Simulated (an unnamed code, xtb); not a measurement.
AlFH2NSi: which of two structures lies lower

Structure I: `[F][Al][NH][SiH]`, a doublet. Structure II: a doublet given by its coordinates. Both are isolated molecules in the gas phase, relaxed with B3LYP-D3(BJ)/def2-SVP; the shapes shown needn't be the lowest conformers.

I (Å):

```xyz
6

Al   -1.6732   -1.9219    0.0286
F    -3.0049   -2.4865    0.8685
N    -0.5105   -0.8724    0.9569
Si    0.9254   -0.2009    0.2267
H    -0.7227   -0.6796    1.9395
H     1.4389    0.5430    1.4741
```

II (Å):

```yaml
atoms:
  - { symbol: Al, position_ang: [-0.3060, -1.6416, 0.5665] }
  - { symbol: F, position_ang: [-0.1840, -2.9249, 1.6309] }
  - { symbol: N, position_ang: [-0.7115, 0.0039, 1.2898] }
  - { symbol: Si, position_ang: [-2.3758, 0.0779, 0.9263] }
  - { symbol: H, position_ang: [0.2341, -1.8446, -0.8907] }
  - { symbol: H, position_ang: [-0.1509, 0.6553, 1.8423] }
```

Close contacts (Å): Al1–F2 1.67, Al1–N3 1.84, Al1–Si4 2.71, N3–Si4 1.71, Al1–H5 1.57, N3–H6 1.02.

Energies in hartree; the thermal terms are from B3LYP-D3(BJ)/def2-SVP harmonic frequencies (ideal gas, rigid rotor, one conformer each, 200 K, 1 atm) and include the zero-point energy:

|  | I | II |
| --- | --- | --- |
| E, CCSD(T)/def2-SVP | −686.190130 | −686.209845 |
| zero-point energy | 0.025442 | 0.024876 |
| H(200 K) − E | 0.029404 | 0.028650 |
| G(200 K) − E | 0.006588 | 0.006285 |

Problem. Work out ΔE, ΔE₀, ΔH and ΔG for I → II in kJ/mol (1 Eh = 2625.50 kJ/mol) and the equilibrium ratio [II]/[I].

Solution. 1. ΔE = −686.209845 − (−686.190130) = −0.019715 Eh = −51.76 kJ/mol.
2. ΔE₀ = ΔE + ΔZPE = −0.019715 + (−0.000566) Eh = −53.25 kJ/mol.
3. ΔH = ΔE + (−0.000754) Eh = −53.74 kJ/mol.
4. ΔG = ΔE + (−0.000303) Eh = −52.56 kJ/mol, so ΔS = (ΔH − ΔG)/T = −5.9 J/(mol K).
5. kT = 0.6334 mEh, so K = [II]/[I] = exp(−ΔG/kT) = exp(+31.60) ≈ 5.3 × 10^13.

Structure II is favoured at this temperature. An error of 4 kJ/mol in ΔG would change K by a factor of 11. Mirror images and further conformers aren't counted.

Other levels gave ΔE = −51.0 (B3LYP-D3(BJ)/def2-SVP); −34.8 (HF/def2-SVP); −47.2 (MP2/def2-SVP) kJ/mol. Open shells are spin-unrestricted. The correlated steps freeze 12 core orbitals. Programs: unnamed code.

The unnamed code was a development build.
